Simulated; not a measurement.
Input:

Input:
```yaml
crystal:
  periodic: [false, false, false]
  atoms:
    - {symbol: Ge, position_ang: [0.01490925, -0.00173331, -0.04323745]}
    - {symbol: H, position_ang: [-1.12847948, -1.21083991, -0.61054052]}
    - {symbol: H, position_ang: [0.45515795, -0.83933470, 1.23571956]}
    - {symbol: H, position_ang: [-1.09840494, 0.91411704, 0.62972293]}
    - {symbol: H, position_ang: [1.29463033, 1.19152362, 0.12869629]}
basis:
  gaussian:
    orbitals: def2-TZVPD
hamiltonian:
  xc: {name: revPBE}
total_charge: -1
magnetization: {spin_polarized: true, initial_magnetization: 1}
output: {forces: true}
```

Question: Predict the final energy.

Answer: -2079.18324 Eh (revPBE/def2-TZVPD). The basis has 90 functions.
